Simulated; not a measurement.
Coupled-cluster diagnostics for W(CH)Me3 (C4H10W).

Geometry of the singlet (PBE-D4/def2-SVP):

```xyz
15

W    -0.033   -0.082    0.059
C    -0.574   -1.452    1.028
H    -0.913   -2.307    1.633
C    -1.388    1.438    0.624
H    -1.139    2.384    0.084
H    -1.363    1.631    1.719
H    -2.432    1.147    0.372
C    -0.250   -0.808   -1.915
H     0.047   -0.015   -2.642
H    -1.295   -1.122   -2.130
H     0.394   -1.701   -2.076
C     1.959    0.182    0.716
H     2.569   -0.735    0.568
H     1.986    0.415    1.804
H     2.431    1.025    0.157
```

In the def2 sets W takes a core potential; there is no spin–orbit coupling. Correlated methods freeze 4 core orbitals; core or outer-core shells of W are correlated, in sets that lack core-valence functions.

(1) Estimate the CCSD(T) correlation energy, the shares of MP2 and (T), T1 and the reference's ⟨S²⟩ for: charge 0, singlet, own geometry in def2-TZVP; and the rough time on 4 threads of Arm Neoverse V2 on a shared host.

## Answers

(1) 
| state | basis | correlation (eV) | MP2 share (%) | (T) share (%) | T1 | ⟨S²⟩ (pure) | wall time | remarks |
| --- | --- | --- | --- | --- | --- | --- | --- | --- |
| charge 0, singlet, own geometry | def2-TZVP | -32.606 | 95.4 | 4.9 | 0.019 | 0.00 (0.00) | 7.4 min | restricted SCF unstable |
Customary marks for T1 are 0.02 (closed shells), 0.045 (open shells) and about 0.05 (3d metals). T1 stays under 0.02 throughout.
